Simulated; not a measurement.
Species: Hg29+. Configuration: [Kr] 4d8 4f5 5p2 (not the ground configuration). Calculated with a radial shooting solver on a logarithmic mesh with Libxc functionals: Dirac Kohn-Sham, BLYP, spin-unpolarised, spherical densities, point nucleus; open shells are shared between the two j in proportion to 2j + 1.

Normalised radial functions P(r) = r R(r) (large component), r in bohr:

```
   r/bohr * 4p3/2, o 4d3/2 (the largest magnitude, 1.74, reaches the edge; | marks zero, & curves that meet)
 0.001063                             &
 0.001373                             &
 0.001787                             &
 0.002327                             &
  0.00303                             &
 0.003946                             o*
 0.005138                             o*
 0.006637                             o *
 0.008642                             o  *
  0.01125                             o   *
  0.01465                             |o    *
  0.01908                             |o      *
  0.02484                             | o       *
  0.03209                             |   o       *
  0.04179                             |     o     *
  0.05441                             |        *o
  0.07085                             | *           o
  0.09226                     *       |                o
   0.1201             *               |               o
   0.1552             *               |         o
   0.2021                        * o  |
   0.2631           o                 |            *
   0.3426  o                          |                          *
   0.4461   o                         |                          *
   0.5763            o                |                *
   0.7504                      o      |     *
   0.9771                           o |*
    1.272                             &
    1.657                             &
    2.157                             &
```

4p3/2: eigenvalue -1487.2 eV, 2 radial nodes at r = 0.0748, 0.219 bohr, <r> = 0.408 bohr, 90 % of the charge inside 0.585 bohr. 4d3/2: eigenvalue -1298.8 eV, 1 radial node at r = 0.192 bohr, <r> = 0.402 bohr, 90 % of the charge inside 0.591 bohr.

Timing: the calculation behind this took 0.21 s of wall time on one thread (processor not recorded).
